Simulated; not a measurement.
```yaml
crystal:
  periodic: [false, false, false]
  atoms:
    - {symbol: Ga, position_ang: [-0.529971, -0.601277, 1.413996]}
    - {symbol: H, position_ang: [-1.097447, -1.857350, 1.300939]}
    - {symbol: H, position_ang: [-0.746190, 0.611410, 2.628920]}
    - {symbol: Cl, position_ang: [1.518589, -0.517232, 0.668109]}
    - {symbol: Ga, position_ang: [0.883476, 0.518588, -1.331796]}
    - {symbol: H, position_ang: [0.827929, -0.609602, -2.494537]}
    - {symbol: H, position_ang: [1.137016, 1.922622, -1.240862]}
    - {symbol: Cl, position_ang: [-1.509693, 0.489603, -0.712137]}
basis:
  gaussian: {orbitals: aug-cc-pVDZ}
total_charge: -1
magnetization: {spin_polarized: true, initial_magnetization: 1}
hamiltonian: {xc: {name: HF}}
scf: {omitted_lower_state_checks: [starts]}
relax: {f_tol: 0.0001, max_steps: 3}
```

```sh
$ dft run in.yaml --threads 4 --pin off --events-out ev --progress --plain --max-ram 3916MiB
```

It prints (some lines left out):

```
Functional definition: HF
1779 factors; integrals over basis functions are off by at most 3.5e-4 eV
mean field evaluation 1: about -129737.2847 eV, gradient 1.5e1 eV
mean field evaluation 2: about -129737.2868 eV, gradient 1.5e1 eV
mean field evaluation 4: about -129739.2695 eV, gradient 1.5e0 eV
mean field evaluation 8: about -129739.3051 eV, gradient 7.3e-2 eV
mean field evaluation 16: about -129739.3209 eV, gradient 3.2e-4 eV
mean field -129739.32054382 eV, -4767.8320895153 hartree, gradient 6.7e-6 eV, S^2 0.750148; 0 other end points of the search recorded, 0 dependent functions left out
reference -129739.32054382 eV, -4767.8320895153 hartree; 51, 50 occupied and 111, 112 virtual orbitals, 1779 factors
relax step   1: F+E_penalty+E_count = -129739.32054382 eV  Δ(F+E_penalty+E_count) = +0.000e0 eV  max|allowed force component| = 5.016e0 eV/Å  Δτ_max = 0.0000 Å  (79 SCF iters, accepted)
1779 factors; integrals over basis functions are off by at most 3.2e-4 eV
mean field evaluation 32: about -129740.2657 eV, gradient 2.7e-5 eV
mean field -129740.26566089 eV, -4767.8668219271 hartree, gradient 2.8e-7 eV, S^2 0.750096; 0 other end points of the search recorded, 0 dependent functions left out
reference -129740.26566089 eV, -4767.8668219271 hartree; 51, 50 occupied and 111, 112 virtual orbitals, 1779 factors
relax step   2: F+E_penalty+E_count = -129740.26566089 eV  Δ(F+E_penalty+E_count) = -9.451e-1 eV  max|allowed force component| = 1.038e0 eV/Å  Δτ_max = 0.1907 Å  (86 SCF iters, accepted)
1779 factors; integrals over basis functions are off by at most 3.6e-4 eV
mean field -129740.30707306 eV, -4767.8683437962 hartree, gradient 4.0e-6 eV, S^2 0.750180; 0 other end points of the search recorded, 0 dependent functions left out
reference -129740.30707306 eV, -4767.8683437962 hartree; 51, 50 occupied and 111, 112 virtual orbitals, 1779 factors
relax step   3: F+E_penalty+E_count = -129740.30707306 eV  Δ(F+E_penalty+E_count) = -4.141e-2 eV  max|allowed force component| = 3.538e-1 eV/Å  Δτ_max = 0.2000 Å  (52 SCF iters, accepted)
Error: geometry relaxation did not converge after 3 steps: max|allowed force component| = 3.54e-1 eV/Å (threshold 1.0e-4). Raise `relax.max_steps` over both its present limit and 3, loosen `relax.f_tol`, or start from a geometry closer to equilibrium. Where this run's directory can be resumed (`checkpoint.write`), a resume goes on for up to `relax.max_steps` more
```

In this input the relaxation is allowed too few steps for its threshold. The SCF steps converged, but the relaxation ran out of steps.

Timing: the run behind this (8 atoms in its input) lasted 56 s of wall time on 4 threads of Arm Neoverse N1. The host was shared, so the time is rough. The program was a development build.
